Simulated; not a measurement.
The tantalum ion Ta2+, configuration [Xe] 4f14 5d(up 2, down 1) (spins set by hand, not the high-spin state). Calculated with a radial shooting solver on a logarithmic mesh with Libxc functionals: scalar-relativistic Kohn-Sham, PBEsol, spin-polarised, spherical densities, finite nucleus; Fermi nuclear charge, rms radius 5.3507 fm.

Radial electron density D(r) = 4 pi r^2 rho(r):

| r (bohr) | D(r) (e/bohr) | spin D(r) |
|---|---|---|
| 0.002983 | 34.39 | -0.000102 |
| 0.003979 | 48.37 | -0.000142 |
| 0.00535 | 65.28 | -0.000190 |
| 0.007135 | 81.94 | -0.000241 |
| 0.009593 | 95.09 | -0.000298 |
| 0.01279 | 99.63 | -0.000375 |
| 0.0172 | 94.92 | -0.000518 |
| 0.02294 | 88.55 | -0.000709 |
| 0.03085 | 94.15 | -0.000527 |
| 0.04114 | 115.8 | 0.00165 |
| 0.05531 | 133.6 | 0.00950 |
| 0.07378 | 122.6 | 0.0251 |
| 0.09919 | 103.1 | 0.0419 |
| 0.1323 | 113.5 | 0.0378 |
| 0.1779 | 118.3 | 0.00443 |
| 0.2372 | 79.88 | -0.00883 |
| 0.3189 | 62.09 | 0.0424 |
| 0.4254 | 73.44 | 0.0685 |
| 0.5719 | 54.40 | -0.00266 |
| 0.7628 | 27.70 | 0.0189 |
| 1.026 | 16.56 | 0.292 |
| 1.368 | 10.06 | 0.570 |
| 1.839 | 4.222 | 0.563 |
| 2.453 | 1.375 | 0.328 |
| 3.298 | 0.3538 | 0.107 |
| 4.399 | 0.06145 | 0.0185 |
| 5.914 | 0.004459 | 0.00121 |

D(r) has 4 maxima, at r = 0.0127, 0.0576, 0.160, 0.429 bohr, and minima at 0.0243, 0.104, 0.302 bohr, inside which lie 1.90, 11.09, 29.82 electrons.

The run behind this took 0.37 s on one thread (processor not recorded).
